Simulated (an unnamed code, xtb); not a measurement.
One start, two levels: [HfCl3]+ (intended: SMILES [Cl][Hf+]([Cl])[Cl]), every atom displaced at random, sigma 0.20 A.

```xyz
4

Hf    -0.5579     0.5283     0.1213
Cl     0.1709     0.6904    -1.9231
Cl     1.1302     0.1307     1.7372
Cl    -0.7431    -1.3495     0.0646
```
Charge +1, spin multiplicity 1.

With GFN2-xTB as run in xtb 6.7.1 the first stationary point (minimum) lies 46.7 kcal/mol below the start; the intended bonds are there; point group C3v.

**Question.** What does PBE0/def2-TZVP with def2 ECPs, restricted (unnamed code) give from the same start?

**Answer.** The same connectivity: the first stationary point (minimum) lies 69.7 kcal/mol below the start; the intended bonds are there; point group C3v.
Bond lengths (Å): Hf1–Cl2 2.256, Hf1–Cl3 2.256, Hf1–Cl4 2.256; angles (°): Cl2–Hf1–Cl3 109.3, Cl2–Hf1–Cl4 109.2, Cl3–Hf1–Cl4 109.2. Spin–orbit coupling is left out, which matters for heavy atoms. Bonds are judged by distance (1.2 times the sum of covalent radii, 1.32 for bridging hydrogen, 1.5 where pieces are held stiffly; atoms across a flat four-ring of two O, N, S or halogen bridges, and doubly bridged s-block atoms, are not joined).
